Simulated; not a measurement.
Compare A (`N=C([SiH3])Cl`) with its isomer B (`C=N[SiH2]Cl`).

Calculated with an electronic-structure code (gas phase, PBE0-D4/def2-TZVP geometries, no zero-point term in ΔE). CCSD(T)/CBS is the MP2 limit (def2-TZVPP, def2-QZVPP) plus CCSD(T) − MP2 in def2-TZVPP, frozen cores. Functionals use def2-TZVPP. B3LYP here is the variant with VWN-RPA as its local correlation; programs differ in this. Each species was taken in one conformer, which may not be the lowest.

A:

```xyz
8

N    -0.3331   -1.6997   -0.2648
C    -0.4529   -0.5433    0.1879
Si    0.6867    0.9005   -0.2604
Cl   -1.7349   -0.0756    1.3400
H    -1.0317   -2.3591    0.0794
H     1.3027    1.3963    0.9935
H    -0.1495    1.9650   -0.8648
H     1.7127    0.4160   -1.2107
```

B:

Z-matrix (Å, degrees):
```
Si
N 1 1.722
Cl 1 2.066 2 113.1
H 1 1.478 2 108.1 3 119.3
H 1 1.478 2 108.1 3 -119.3
C 2 1.257 1 127.9 3 -0.0
H 6 1.099 2 123.8 1 -0.0
H 6 1.096 2 120.1 1 180.0
```

Which is lower in electronic energy at CCSD(T)/CBS, and by how much? (Best estimate.)

Computed: B, by 177.2 kJ/mol.

Give E(B) − E(A) in kJ/mol with PBE0-D4, PBE-D4, CCSD/def2-TZVPP, r2SCAN-D4, MP2/def2-TZVPP, HF/def2-TZVPP, B3LYP. (Best estimate.)

Computed: PBE0-D4 -168.1, PBE-D4 -153.8, CCSD/def2-TZVPP -179.2, r2SCAN-D4 -167.0, MP2/def2-TZVPP -179.3, HF/def2-TZVPP -200.8, B3LYP -170.9. None reverses the order clearly.

Does the order hold for the free energy at 298.15 K (harmonic terms from PBE0-D4)? (Best estimate.)

The calculation gave: Yes: G(B) − G(A) = -167.8 kJ/mol, for one conformer each.

Largest T1 diagnostic: 0.013.

From r2SCAN to r2SCAN0 (25 % exact exchange), in def2-TZVPP and without D4, E(B) − E(A) moves by −10.1 kJ/mol. In def2-TZVPP, CCSD(T) changes the Hartree–Fock value by +27.6 kJ/mol (the triples alone add +6.0 kJ/mol) and MP2 changes it by +21.6 kJ/mol.

Wall times of runs on species here (8 atoms): PBE-D4/def2-TZVPP single point (2 runs), 3 to 8 s each; PBE0-D4/def2-TZVPP single point (2 runs), 3.5 to 8.6 s each; r2SCAN-D4/def2-TZVPP single point (2 runs), 6 to 10 s each; PBE0-D4/def2-TZVP relaxation (2 runs), 37 to 54 s each; CCSD(T)/def2-TZVPP single point (2 runs), 70 to 98 s each; PBE0-D4/def2-TZVP vibrational analysis (2 runs), 2 to 4.1 min each. They ran on 2 threads of Arm Neoverse V1 or Intel Xeon at 2.5 GHz. The hosts were shared with other jobs. The program was a development build.
